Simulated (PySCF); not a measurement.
Isomers of C6H9NSSi, mass 155.022 u with the commonest isotopes. The calculation used PBE0/pcSseg-1 in PySCF (dipole) on a GFN2-xTB geometry, gas phase. One conformer each, none proved a minimum here; rigid rotors.

Question: Order these by rotational constant B, largest first.
A. `[SiH3:1][NH:2][C:3](=[S:4])[C:5]#[C:6][CH:7]1[CH2:8][CH2:9]1` with Si1–N2–C3–S4 -1°
B. `[CH3:1][S:2]/[CH:3]=[CH:4]\[C:5]([C:6]#[N:7])=[CH:8]/[SiH3:9]` with C1–S2–C3–C4 180°, C3–C4–C5–C6 -1°
C. `[CH3:1][C:2](=[S:3])[SiH2:4][n:5]1[cH:6][cH:7][cH:8][cH:9]1` with C1–C2–Si4–N5 48°, C2–Si4–N5–C6 -144°
D. `[CH3:1][S:2][Si:3]1(/[CH:4]=[CH:5]/[C:6]#[N:7])[CH2:8][CH2:9]1` with C1–S2–Si3–C4 -173°, S2–Si3–C4–C5 0°

Answer: C (630.5 MHz), D (614.9 MHz), B (562.4 MHz), A (443.9 MHz).

Question: Order these by out-of-plane moment Σ m c² = (Ia + Ib − Ic)/2, largest first.
A. `[CH3:1][S:2][Si:3]1(/[CH:4]=[CH:5]/[C:6]#[N:7])[CH2:8][CH2:9]1` with C1–S2–Si3–C4 -173°, S2–Si3–C4–C5 0°
B. `[CH3:1][S:2]/[CH:3]=[CH:4]\[C:5]([C:6]#[N:7])=[CH:8]/[SiH3:9]` with C1–S2–C3–C4 180°, C3–C4–C5–C6 -1°
C. `[SiH3:1][NH:2][C:3](=[S:4])[C:5]#[C:6][CH:7]1[CH2:8][CH2:9]1` with Si1–N2–C3–S4 -1°
D. `[CH3:1][C:2](=[S:3])[SiH2:4][n:5]1[cH:6][cH:7][cH:8][cH:9]1` with C1–C2–Si4–N5 48°, C2–Si4–N5–C6 -144°

Answer: D (61.85 u·Å²), C (22.90 u·Å²), A (22.53 u·Å²), B (4.51 u·Å²).

Question: Order these by radius of gyration √(Σ m r²/M), largest first.
A. `[CH3:1][S:2][Si:3]1(/[CH:4]=[CH:5]/[C:6]#[N:7])[CH2:8][CH2:9]1` with C1–S2–Si3–C4 -173°, S2–Si3–C4–C5 0°
B. `[SiH3:1][NH:2][C:3](=[S:4])[C:5]#[C:6][CH:7]1[CH2:8][CH2:9]1` with Si1–N2–C3–S4 -1°
C. `[CH3:1][C:2](=[S:3])[SiH2:4][n:5]1[cH:6][cH:7][cH:8][cH:9]1` with C1–C2–Si4–N5 48°, C2–Si4–N5–C6 -144°
D. `[CH3:1][S:2]/[CH:3]=[CH:4]\[C:5]([C:6]#[N:7])=[CH:8]/[SiH3:9]` with C1–S2–C3–C4 180°, C3–C4–C5–C6 -1°

Answer: B (2.857 Å), D (2.676 Å), A (2.607 Å), C (2.431 Å).

| SMILES | point group | Ia (u·Å²) | Ib (u·Å²) | Ic (u·Å²) | κ | μa (D) | μb (D) | μc (D) |
| --- | --- | --- | --- | --- | --- | --- | --- | --- |
| [SiH3]NC(=S)C#CC1CC1 | C1 | 149.72 | 1138.61 | 1242.54 | -0.97 | 2.65 | 3.22 | 0.01 |
| CS/C=C\C(C#N)=C/[SiH3] | near Cs | 215.85 | 898.64 | 1105.47 | -0.89 | 0.40 | 4.35 | 0.02 |
| CC(=S)[SiH2]n1cccc1 | C1 | 176.37 | 801.56 | 854.23 | -0.97 | 0.58 | 0.34 | 1.46 |
| CS[Si]1(/C=C/C#N)CC1 | C1 | 254.46 | 821.89 | 1031.29 | -0.83 | 5.40 | 0.91 | 0.17 |

Cost: 4 timed runs behind this (PBE0/pcSseg-1 NMR shielding; inputs of 18 atoms) took 55 s to 2.5 min of wall time each, on one thread of various Arm Neoverse and Intel Xeon processors. The hosts were shared with other jobs.
